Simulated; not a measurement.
Harmonic frequencies (cm⁻¹) at PBE0-D4/def2-TZVP from the program: 32, 106, 167, 234, 265, 305, 569, 614, 819, 907, 939, 973, 1043, 1232, 1252, 1414, 1437, 1491, 1501, 3033, 3046, 3068, 3111, 3122.

Each molecule was computed in one conformer, which needn't be the lowest.

Which molecule is it?
A. `[CH3][Al]([NH2])[SH]`
B. `C[O][Al]([OH])[OH]`
C. `C[CH2][Al]([OH])[F]`
D. `C[CH2][Al]([F])[F]`

D.

Wall times of runs on species here: PBE0-D4/def2-TZVP vibrational analysis (4 runs), 89 s to 3.5 min each. They ran on 2 to 4 threads of Arm Neoverse V1 or Arm Neoverse V2 (where recorded). Some shared hosts; development build.
